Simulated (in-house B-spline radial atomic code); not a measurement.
Whole-atom quantities along the 63-electron series, configuration 1s2 2s2 2p6 3s2 3p6 3d10 4s2 4p6 4d10 4f14 5s2 5p1/2(1). Breit and QED terms are first order and not part of the total energy; the density at the nucleus is averaged over the nuclear charge. Computed with a B-spline radial code for spherical atoms: Dirac-Hartree-Fock, jj configuration that fills j = l - 1/2 first, finite nuclei.

For ions that NIST doesn't list, the configuration is carried over from the isoelectronic series.

| ion | Z | E/Z² (Eh) | Σ<r²> (bohr²) | n(0)/Z³ (bohr⁻³) | Lamb diamagnetic shielding (ppm) | repulsion over attraction | Breit energy (eV) | self-energy (eV) | vacuum polarisation (eV) |
| --- | --- | --- | --- | --- | --- | --- | --- | --- | --- |
| Fm37+ | 100 | -3.4197 | 4.5508 | 10.462 | 15517.9 | 0.10355 | 1341.31 | 1338.93 | -361.09 |
| Md38+ | 101 | -3.4388 | 4.4003 | 11.044 | 15804.6 | 0.10224 | 1391.97 | 1402.42 | -384.93 |
| No39+ | 102 | -3.458 | 4.2569 | 11.666 | 16097.9 | 0.10093 | 1444.25 | 1468.94 | -410.44 |
| Lr40+ | 103 | ? | ? | ? | ? | ? | ? | ? | ? |
| Rf41+ | 104 | -3.497 | 3.9893 | 12.975 | 16704.2 | 0.098329 | 1553.88 | 1611.93 | -466.63 |
| Db42+ | 105 | ? | ? | ? | ? | ? | ? | ? | ? |
| Sg43+ | 106 | -3.5368 | 3.745 | 14.543 | 17341.6 | 0.095734 | 1670.87 | 1770.16 | -531.39 |
| Bh44+ | 107 | -3.5571 | 3.6306 | 15.413 | 17672.8 | 0.09444 | 1732.27 | 1855.79 | -567.33 |

Q: Fill in the row of Lr40+.

A: E/Z² (Eh): -3.4774; Σ<r²> (bohr²): 4.12; n(0)/Z³ (bohr⁻³): 12.268; Lamb diamagnetic shielding (ppm): 16397; repulsion over attraction: 0.099631; Breit energy (eV): 1498.16; self-energy (eV): 1538.67; vacuum polarisation (eV): -437.44.

Q: Fill in the row of Db42+.

A: E/Z² (Eh): -3.5168; Σ<r²> (bohr²): 3.8644; n(0)/Z³ (bohr⁻³): 13.732; Lamb diamagnetic shielding (ppm): 17018.9; repulsion over attraction: 0.09703; Breit energy (eV): 1611.43; self-energy (eV): 1688.99; vacuum polarisation (eV): -497.89.

Q: With what power of Z does the column «vacuum polarisation (eV)» change over this range?

A: A fit of the logarithm of its size against log Z from Z = 100 to 107 has slope 6.67.

Timing: 8 timed runs behind this took 0.64 to 0.99 s of wall time each (median 0.93 s), on one thread (processor not recorded).
